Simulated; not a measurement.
Reaction (ligand exchange at the Si–N bond): `CO[SiH](C)N` + H–F → `CO[SiH](C)F` + NH₃

Calculated with an electronic-structure code (gas phase, PBE0-D4/def2-TZVP geometries, no zero-point term in ΔE). CCSD(T)/CBS is the MP2 limit (def2-TZVPP, def2-QZVPP) plus CCSD(T) − MP2 in def2-TZVPP, frozen cores. This one scheme is used for every species. Functionals use def2-TZVPP. HSE06 is defined as in plane-wave codes. Each species was taken in one conformer, which may not be the lowest.

Task: Is it downhill or uphill in electronic energy at CCSD(T)/CBS, and by how much? (An estimate is asked.)

Result: Computed: Downhill: ΔE = -96.6 kJ/mol.

Task: What do these levels give: HSE06-D4, CAM-B3LYP-D4, ωB97M-V, PBE-QIDH, r2SCAN0, BHLYP, RPA@PBE/def2-TZVPP, CCSD/def2-SVP, CCSD(T)/def2-SVP, HF/def2-TZVPP, CCSD/def2-TZVPP, SCS-MP2/def2-QZVPP? (Best estimate.)

Result: The calculation gave: HSE06-D4 -93.4, CAM-B3LYP-D4 -103.0, ωB97M-V -99.4, PBE-QIDH -96.1, r2SCAN0 -101.4, BHLYP -108.4, RPA@PBE/def2-TZVPP -99.0, CCSD/def2-SVP -99.0, CCSD(T)/def2-SVP -97.8, HF/def2-TZVPP -113.7, CCSD/def2-TZVPP -99.5, SCS-MP2/def2-QZVPP -99.7 kJ/mol.

Largest T1 diagnostic among the species: 0.011.

Leaving LDA and LC-ωPBE aside and taking each functional with its dispersion term where it has one, the values, not all of them listed here, spread over 17.2 kJ/mol, from B97M-V to revPBE-D4. LDA lies +8.1 kJ/mol from PBE without D4. In def2-TZVPP, CCSD(T) changes the Hartree–Fock value by +16.3 kJ/mol (the triples alone add +2.2 kJ/mol) and MP2 changes it by +18.9 kJ/mol. The D4 term adds +7.0 kJ/mol with B3LYP and +4.0 kJ/mol with PBE0; it sums over pairs of atoms, weighted by their polarisabilities, and B3LYP, whose exchange is more repulsive, gets the larger term.

B3LYP here is the variant with VWN-RPA as its local correlation; programs differ in this.

Wall-clock times of runs on species here (2 to 14 atoms): revPBE-D4/def2-TZVPP single point (4 runs), 0.15 to 2.4 s each; LC-wPBE/def2-TZVPP single point (3 runs), 0.75 to 2.9 s each; wB97M-V/def2-TZVPP single point (4 runs), 0.55 to 13 s each; CCSD(T)/def2-TZVPP single point (4 runs), 0.25 s to 4.1 min each. They ran on 2 to 4 threads of various AMD EPYC and Arm Neoverse processors (where recorded). Some hosts were shared, so the times are rough. The program was a development build.
